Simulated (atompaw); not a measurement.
**Building the PAW (atompaw) potential for O (Z = 8) (PBEsol, non-relativistic).**

The input file (atompaw 4.2.0.5):

```
O 8
GGA-PBESOL loggrid 1500 logderivrange -4 5 226
2 2 0 0 0 0
2 1 4
0 0 0
c
v
v
2
1.10 0.80 0.95 0.80
y
-1.3
n
y
1.45
n
y
0.05
n
modrrkj vanderbiltortho besselshape
bessel
0.75
1.10
1.05
1.05
1.10
PWSCFOUT
UPFDX 0.0125d0 UPFXMIN -7.d0 UPFZMESH 8.d0
END
```

Command:

```bash
atompaw < O.input > O.log
```

The program printed (summary file):

```
[... start of the log left out ...]
 Total energy
   Total                    :     -149.38533528248814
   Valence                  :      -40.60922420514463

 PAW parameters:
       lmax =            2
         rc =    1.1022892141817053
        irc =          934
   rc_shape =   0.80186852290033084
    rc_vloc =   0.95452083232980400
    rc_core =   0.80186852290033084
   Vloc: truncated form - Vps(r)=A.sin(qr)/r for r<rc
   Projector type: modified RKKJ projectors + Vanderbilt ortho.
   Bessel compensation charge shape zeroed at   8.0187E-01

 Number of basis functions     5
 No.   n  nodes  l      Energy         Cp coeff         Occ
  1    2    1    0   -0.1746478E+01 -0.1370825E+01  0.2000000E+01
  2  999    2    0   -0.1300000E+01  0.7042163E-01  0.0000000E+00
  3    2    0    1   -0.6601104E+00  0.8989476E+00  0.4000000E+01
  4  999    1    1    0.1450000E+01  0.1868259E-01  0.0000000E+00
  5  999    0    2    0.5000000E-01  0.1217929E+02  0.0000000E+00

 Eigenvalues of overlap operator (in the basis of projectors):
    1       -1.06034804E-01
    2        7.46904763E-03
    3        2.29589547E+00
    4        6.24131253E+00
    5        9.90838127E+00

The overlap operator has at least one negative eigenvalue!
It might be not positive definite...
Program is stopping.
This probably means that your projectors are too similar
or that your PAW basis is incomplete.
Advice: try to change your input parameters (f.i. : reference energies).
```

The run stopped because the overlap operator built from these waves and projectors is not positive definite.

The run took about 0.19 s on one core of a shared server CPU.
